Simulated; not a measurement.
Pulling on the O3–H4 bond in H2OPb (SMILES [OH][PbH]) (multiplicity 1 held, fragments rigid). Energies count from the point at 0.964 Å.
Geometry at that point (charge 0, multiplicity 1):
```csv
atom,x (Å),y (Å),z (Å)
Pb,-0.1201,-0.1016,0.1405
H,-1.4864,0.0214,-1.1432
O,1.2989,0.8935,-1.0580
H,0.9450,1.1577,-1.9145
```

Restricted levels (R-, RO-) in cc, def2 and unpolarised 6-31G sets keep to the state of the molecule at rest. U- levels take the lowest unrestricted solution at each point, which mixes spins at long bonds. Active spaces are followed from a long bond inwards. Of the coupled-cluster curves, these end over 12 kcal/mol above U-CCSD(T), on another limit or by the restricted method's failure: R-CCSD/def2-TZVPP. Levels need not reach the same state.

Correlated levels freeze the cores. Filled d and f shells under p-block atoms count as core.

Codes used: the program with Gaussian orbitals. Each number belongs to the level named beside it. In def2 rows elements past Kr take small-core potentials, without spin–orbit coupling.

Energies in kcal/mol.

```json
[
 {"R (Å)": "0.771", "R-PBE/def2-TZVPP": "37.1", "U-PBE/def2-TZVPP": "37.1", "U-MP2/def2-TZVPP": "35.5", "R-CCSD/def2-TZVPP": "34.2", "FIC-MRCISD on CASSCF(4,3)/def2-TZVPP": "33.6", "FIC-MRCISD+Q on CASSCF(4,3)/def2-TZVPP": "34.1"},
 {"R (Å)": "0.867", "R-PBE/def2-TZVPP": "7.7", "U-PBE/def2-TZVPP": "7.7", "U-MP2/def2-TZVPP": "6.8", "R-CCSD/def2-TZVPP": "6.2", "FIC-MRCISD on CASSCF(4,3)/def2-TZVPP": "6.1", "FIC-MRCISD+Q on CASSCF(4,3)/def2-TZVPP": "6.3"},
 {"R (Å)": "0.964", "R-PBE/def2-TZVPP": "0.0", "U-PBE/def2-TZVPP": "0.0", "U-MP2/def2-TZVPP": "0.0", "R-CCSD/def2-TZVPP": "0.0", "FIC-MRCISD on CASSCF(4,3)/def2-TZVPP": "0.0", "FIC-MRCISD+Q on CASSCF(4,3)/def2-TZVPP": "0.0"},
 {"R (Å)": "1.060", "R-PBE/def2-TZVPP": "3.6", "U-PBE/def2-TZVPP": "3.6", "U-MP2/def2-TZVPP": "4.6", "R-CCSD/def2-TZVPP": "5.1", "FIC-MRCISD on CASSCF(4,3)/def2-TZVPP": "5.1", "FIC-MRCISD+Q on CASSCF(4,3)/def2-TZVPP": "4.9"},
 {"R (Å)": "1.156", "R-PBE/def2-TZVPP": "12.9", "U-PBE/def2-TZVPP": "12.9", "U-MP2/def2-TZVPP": "___", "R-CCSD/def2-TZVPP": "15.7", "FIC-MRCISD on CASSCF(4,3)/def2-TZVPP": "15.8", "FIC-MRCISD+Q on CASSCF(4,3)/def2-TZVPP": "15.4"},
 {"R (Å)": "1.301", "R-PBE/def2-TZVPP": "31.0", "U-PBE/def2-TZVPP": "31.0", "U-MP2/def2-TZVPP": "___", "R-CCSD/def2-TZVPP": "35.6", "FIC-MRCISD on CASSCF(4,3)/def2-TZVPP": "35.3", "FIC-MRCISD+Q on CASSCF(4,3)/def2-TZVPP": "34.9"},
 {"R (Å)": "1.445", "R-PBE/def2-TZVPP": "49.9", "U-PBE/def2-TZVPP": "49.9", "U-MP2/def2-TZVPP": "73.6", "R-CCSD/def2-TZVPP": "55.7", "FIC-MRCISD on CASSCF(4,3)/def2-TZVPP": "54.7", "FIC-MRCISD+Q on CASSCF(4,3)/def2-TZVPP": "54.3"},
 {"R (Å)": "1.686", "R-PBE/def2-TZVPP": "77.9", "U-PBE/def2-TZVPP": "77.9", "U-MP2/def2-TZVPP": "106.7", "R-CCSD/def2-TZVPP": "84.3", "FIC-MRCISD on CASSCF(4,3)/def2-TZVPP": "80.9", "FIC-MRCISD+Q on CASSCF(4,3)/def2-TZVPP": "80.9"},
 {"R (Å)": "1.927", "R-PBE/def2-TZVPP": "99.3", "U-PBE/def2-TZVPP": "96.5", "U-MP2/def2-TZVPP": "117.5", "R-CCSD/def2-TZVPP": "104.8", "FIC-MRCISD on CASSCF(4,3)/def2-TZVPP": "97.8", "FIC-MRCISD+Q on CASSCF(4,3)/def2-TZVPP": "98.2"},
 {"R (Å)": "2.216", "R-PBE/def2-TZVPP": "117.1", "U-PBE/def2-TZVPP": "105.9", "U-MP2/def2-TZVPP": "121.7", "R-CCSD/def2-TZVPP": "120.0", "FIC-MRCISD on CASSCF(4,3)/def2-TZVPP": "108.3", "FIC-MRCISD+Q on CASSCF(4,3)/def2-TZVPP": "109.0"},
 {"R (Å)": "2.602", "R-PBE/def2-TZVPP": "131.5", "U-PBE/def2-TZVPP": "110.1", "U-MP2/def2-TZVPP": "123.3", "R-CCSD/def2-TZVPP": "130.0", "FIC-MRCISD on CASSCF(4,3)/def2-TZVPP": "113.5", "FIC-MRCISD+Q on CASSCF(4,3)/def2-TZVPP": "114.4"},
 {"R (Å)": "3.084", "R-PBE/def2-TZVPP": "140.7", "U-PBE/def2-TZVPP": "111.5", "U-MP2/def2-TZVPP": "123.7", "R-CCSD/def2-TZVPP": "134.8", "FIC-MRCISD on CASSCF(4,3)/def2-TZVPP": "115.1", "FIC-MRCISD+Q on CASSCF(4,3)/def2-TZVPP": "116.0"}
]
```

Question: What belongs in the gaps?

Answer: 
- 1.156, U-MP2/def2-TZVPP: 14.8
- 1.301, U-MP2/def2-TZVPP: 34.4

Doubts at one or more of the structures used: a restricted determinant that unrestricted orbitals would lower (R-PBE/def2-TZVPP, R-CCSD/def2-TZVPP); a spin-contaminated determinant (U-PBE/def2-TZVPP, U-MP2/def2-TZVPP); other coupled-cluster roots lie near (R-CCSD/def2-TZVPP); T1 above 0.05 (R-CCSD/def2-TZVPP); active orbitals that take no part (FIC-MRCISD on CASSCF(4,3)/def2-TZVPP, FIC-MRCISD+Q on CASSCF(4,3)/def2-TZVPP).
